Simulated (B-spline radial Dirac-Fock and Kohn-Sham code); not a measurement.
**Photoemission from Cf³⁺ at Cu Kα (8047.8 eV), detector at θ = 45°, φ = 0°**

System: Cf³⁺, configuration 1s2 2s2 2p6 3s2 3p6 3d10 4s2 4p6 4d10 4f14 5s2 5p6 5d10 5f9 6s2 6p6. The computed values come from an atomic code on a B-spline grid: Dirac-Hartree-Slater photoionisation with a Latter tail; cross sections with all multipoles, angular parameters from the dipole term and its interference with E2. Thresholds are orbital energies of the model. For linearly polarised light dσ/dΩ = σ/(4π) [1 + β P₂(cos θ) + (δ + γ cos²θ) sin θ cos φ], with θ from the polarisation vector and φ the angle between the beam and the projection of the electron momentum on the plane normal to the polarisation. The dipole factor is 1 + βP₂ and the non-dipole term is the rest of the bracket. Open shells are filled statistically over j.

| subshell | threshold (eV) | σ (kb) | β | γ | δ | dipole factor | non-dipole term | dσ/dΩ (kb/sr) |
| --- | --- | --- | --- | --- | --- | --- | --- | --- |
| 3s | 6765.5 | 7.37 | 1.65 | 1.49 | -0.001 | 1.412 | +0.525 | 1.14 |
| 3p1/2 | 6384.6 | 11.3 | 1.34 | 0.50 | 0.041 | 1.335 | +0.207 | 1.38 |
| 3p3/2 | 5136.1 | 26.6 | 1.46 | -0.04 | 0.018 | 1.366 | -0.002 | 2.89 |
| 3d3/2 | 4524.5 | 29.1 | 1.21 | 0.11 | 0.104 | 1.303 | +0.112 | 3.28 |
| 3d5/2 | 4279.9 | 37.4 | 1.24 | 0.31 | 0.094 | 1.310 | +0.174 | 4.42 |
| 4s | 1821.6 | 2.63 | 1.73 | 0.30 | -0.008 | 1.433 | +0.100 | 0.320 |
| 4p1/2 | 1643.0 | 3.52 | 1.68 | 0.01 | -0.014 | 1.420 | -0.005 | 0.396 |
| 4p3/2 | 1305.3 | 7.18 | 1.71 | -0.02 | 0.019 | 1.428 | +0.007 | 0.820 |
| 4d3/2 | 1019.1 | 5.97 | 1.43 | 0.60 | 0.092 | 1.357 | +0.279 | 0.776 |
| 4d5/2 | 958.1 | 7.67 | 1.32 | 0.73 | 0.089 | 1.330 | +0.322 | 1.01 |
| 4f5/2 | 579.7 | 1.70 | 0.95 | 1.32 | 0.284 | 1.239 | +0.667 | 0.258 |
| 4f7/2 | 562.7 | 2.05 | 0.91 | 1.34 | 0.292 | 1.227 | +0.681 | 0.311 |
| 5s | 444.0 | 0.758 | 1.74 | 0.15 | -0.009 | 1.436 | +0.048 | 0.0896 |
| 5p1/2 | 370.2 | 0.938 | 1.71 | 0.02 | -0.014 | 1.428 | -0.002 | 0.106 |
| 5p3/2 | 283.5 | 1.82 | 1.75 | 0.03 | 0.020 | 1.437 | +0.024 | 0.212 |
| 5d3/2 | 174.2 | 1.25 | 1.45 | 0.69 | 0.087 | 1.364 | +0.305 | 0.166 |
| 5d5/2 | 161.2 | 1.59 | 1.32 | 0.80 | 0.087 | 1.331 | +0.345 | 0.211 |
| 5f5/2 | 41.23 | 0.139 | 0.95 | 1.33 | 0.277 | 1.237 | +0.666 | 0.0210 |
| 5f7/2 | 39.29 | 0.163 | 0.90 | 1.35 | 0.285 | 1.225 | +0.680 | 0.0247 |
| 6s | 90.79 | 0.161 | 1.75 | 0.12 | -0.009 | 1.437 | +0.037 | 0.0189 |
| 6p1/2 | 68.10 | 0.170 | 1.72 | 0.03 | -0.014 | 1.430 | 0.000 | 0.0193 |
| 6p3/2 | 53.27 | 0.296 | 1.76 | 0.04 | 0.020 | 1.439 | +0.029 | 0.0346 |
